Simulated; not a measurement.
Results of a calculation; reference values are marked as such.
Task: Species: Th2+. Configuration: [Rn] 5f2 (not the ground configuration). Level of theory: Dirac Kohn-Sham, BLYP, spin-unpolarised, spherical densities, finite nucleus; open shells fill j = l - 1/2 first; Fermi nuclear charge, rms radius 5.7848 fm (a radial shooting solver on a logarithmic mesh with Libxc functionals). Some entries of the table are withheld. Estimate them.

orbital,occ.,eigenvalue (hartree),<r> (bohr)
1s1/2,2,-4030.605,(1)
2s1/2,2,-746.8038,0.05847
2p1/2,2,-720.3082,0.04745
2p3/2,4,-594.1286,0.05741
3s1/2,2,-187.2256,0.1521
3p1/2,2,-175.0332,0.1430
3p3/2,4,-146.1355,0.1610
3d3/2,4,(2),0.1390
3d5/2,6,(3),0.1443
4s1/2,2,-47.15352,0.3317
4p1/2,2,-41.66982,0.3303
4p3/2,4,-34.22261,0.3664
4d3/2,4,-25.37184,0.3643
4d5/2,6,-23.99413,0.3753
4f5/2,6,-12.38190,0.3677
4f7/2,8,-12.03080,0.3732
5s1/2,2,-10.49129,0.6988
5p1/2,2,-8.40062,(4)
5p3/2,4,-6.69820,(5)
5d3/2,4,-3.63703,0.9198
5d5/2,6,-3.38931,0.9493
6s1/2,2,-1.93986,1.569
6p1/2,2,-1.36014,(6)
6p3/2,4,-1.09635,(7)
5f5/2,2,-0.40937,1.794
5f7/2,0,-0.39037,1.862

Result: 
(1) 1s1/2 <r> (bohr): 0.01411
(2) 3d3/2 eigenvalue (hartree): -126.4083
(3) 3d5/2 eigenvalue (hartree): -120.4761
(4) 5p1/2 <r> (bohr): 0.7296
(5) 5p3/2 <r> (bohr): 0.8097
(6) 6p1/2 <r> (bohr): 1.769
(7) 6p3/2 <r> (bohr): 2.007

Time and hardware: the calculation behind this took 0.28 s (wall time) on one thread (processor not recorded).
